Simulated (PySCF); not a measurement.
A series of related molecules.

All values: PBE0/pcSseg-1 (PySCF) at GFN2-xTB geometries, gas phase, one conformer each.

(1) Rank by HOMO–LUMO gap, highest first.
A. `N[Si@](C)(P)[SiH2]C=C`
B. `C=C[SiH2][Si@](C)(P)C(Cl)Cl`
C. `C=C[SiH2][Si@@](C)(P)C=O`
D. `C=C[SiH2][Si@](C)(P)C(F)F`

(2) Rank by the highest IAO charge on any atom, highest value first.
A. `C=C[SiH2][Si@](C)(N)P`
B. `FC(F)[Si@@]([SiH2]C=C)(C)P`
C. `C=C[SiH2][Si@](P)(C)C=O`
D. `C=C[SiH2][Si@](C)(P)C(Cl)Cl`
E. `C#C[Si@@](C)(P)[SiH2]C=C`
F. `C=C[SiH2][Si@@](C)(P)OC=O`

(3) Rank by the lowest IAO charge on any atom, highest value first.
A. `C=C[SiH2][Si@](C)(N)P`
B. `C=C[SiH2][Si@@](C)(P)C=O`
C. `C=C[SiH2][Si@@](C)(P)OC=O`

Results:

(1) B (6.69 eV), D (6.44 eV), A (6.23 eV), C (5.31 eV).

(2) F (+0.767 e), A (+0.747 e), E (+0.606 e), D (+0.587 e), B (+0.555 e), C (+0.525 e).

(3) B (-0.691 e), C (-0.710 e), A (-0.836 e).

All values together:

| SMILES | formula | μ (D) | HOMO (eV) | LUMO (eV) | lowest IAO charge (e) | highest IAO charge (e) | lowest Hirshfeld charge (e) | highest Hirshfeld charge (e) |
| --- | --- | --- | --- | --- | --- | --- | --- | --- |
| C=C[SiH2][Si@](C)(P)C(F)F | C4H11F2PSi2 | 1.89 | -7.26 | -0.82 | -0.697 (C) | +0.555 (Si) | -0.213 (C) | +0.241 (Si) |
| C=CC[Si@@](C)(P)[SiH2]C=C | C6H15PSi2 | 1.16 | -7.01 | -0.57 | -0.696 (C) | +0.601 (Si) | -0.214 (C) | +0.261 (Si) |
| C=C[SiH2][Si@@](C)(P)OC=O | C4H11O2PSi2 | 1.00 | -7.32 | -0.61 | -0.710 (C) | +0.767 (Si) | -0.222 (O) | +0.310 (Si) |
| C=C[SiH2][Si@@](C)(P)CF | C4H12FPSi2 | 1.63 | -7.28 | -0.56 | -0.695 (C) | +0.581 (Si) | -0.213 (C) | +0.249 (Si) |
| C=C[SiH2][Si@](C)(P)C(Cl)Cl | C4H11Cl2PSi2 | 2.75 | -7.42 | -0.73 | -0.700 (C) | +0.587 (Si) | -0.215 (C) | +0.233 (Si) |
| C=C[SiH2][Si@@](C)(P)C=O | C4H11OPSi2 | 2.63 | -6.79 | -1.48 | -0.691 (C) | +0.525 (Si) | -0.211 (C/O) | +0.244 (Si) |
| C=C[SiH2][Si@](C)(N)P | C3H12NPSi2 | 1.04 | -6.67 | -0.44 | -0.836 (N) | +0.747 (Si) | -0.319 (N) | +0.290 (Si) |
| C#C[Si@@](C)(P)[SiH2]C=C | C5H11PSi2 | 1.28 | -7.10 | -0.73 | -0.694 (C) | +0.606 (Si) | -0.211 (C) | +0.268 (Si) |

Conformers: `[CH2:1]=[CH:2][SiH2:3][Si@:4]([CH3:5])([PH2:6])[CH:7]([F:8])[F:9]` with C1–C2–Si3–Si4 -85°, C2–Si3–Si4–C5 -43°, Si3–Si4–P6–H 54° and -38°, Si3–Si4–C7–F8 -63°; `[CH2:1]=[CH:2][CH2:3][Si@@:4]([CH3:5])([PH2:6])[SiH2:7][CH:8]=[CH2:9]` with C1–C2–C3–Si4 100°, C2–C3–Si4–C5 62°, C3–Si4–P6–H 79° and 172°, C3–Si4–Si7–C8 77°, Si4–Si7–C8–C9 111°; `[CH2:1]=[CH:2][SiH2:3][Si@@:4]([CH3:5])([PH2:6])[O:7][CH:8]=[O:9]` with C1–C2–Si3–Si4 89°, C2–Si3–Si4–C5 168°, Si3–Si4–P6–H -65° and 28°, Si3–Si4–O7–C8 17°, Si4–O7–C8–O9 -4°; `[CH2:1]=[CH:2][SiH2:3][Si@@:4]([CH3:5])([PH2:6])[CH2:7][F:8]` with C1–C2–Si3–Si4 107°, C2–Si3–Si4–C5 -66°, Si3–Si4–P6–H 39° and -53°, Si3–Si4–C7–F8 44°; `[CH2:1]=[CH:2][SiH2:3][Si@:4]([CH3:5])([PH2:6])[CH:7]([Cl:8])[Cl:9]` with C1–C2–Si3–Si4 110°, C2–Si3–Si4–C5 54°, Si3–Si4–P6–H -35° and 58°, Si3–Si4–C7–Cl8 65°; `[CH2:1]=[CH:2][SiH2:3][Si@@:4]([CH3:5])([PH2:6])[CH:7]=[O:8]` with C1–C2–Si3–Si4 -103°, C2–Si3–Si4–C5 -86°, Si3–Si4–P6–H 41° and -52°, Si3–Si4–C7–O8 2°; `[CH2:1]=[CH:2][SiH2:3][Si@:4]([CH3:5])([NH2:6])[PH2:7]` with C1–C2–Si3–Si4 -117°, C2–Si3–Si4–C5 58°, Si3–Si4–N6–H 165° and -60°, Si3–Si4–P7–H -54° and 39°; `[CH:1]#[C:2][Si@@:3]([CH3:4])([PH2:5])[SiH2:6][CH:7]=[CH2:8]` with C2–Si3–P5–H 163° and 71°, C2–Si3–Si6–C7 169°, Si3–Si6–C7–C8 -104°.

Time and hardware: 8 timed runs behind this (PBE0/pcSseg-1 NMR shielding; inputs of 19 to 24 atoms) took 58 s to 2.2 min of wall time each (median 91 s), on one thread of Arm Neoverse N1 or Arm Neoverse V1. The hosts were shared, so the times are rough.
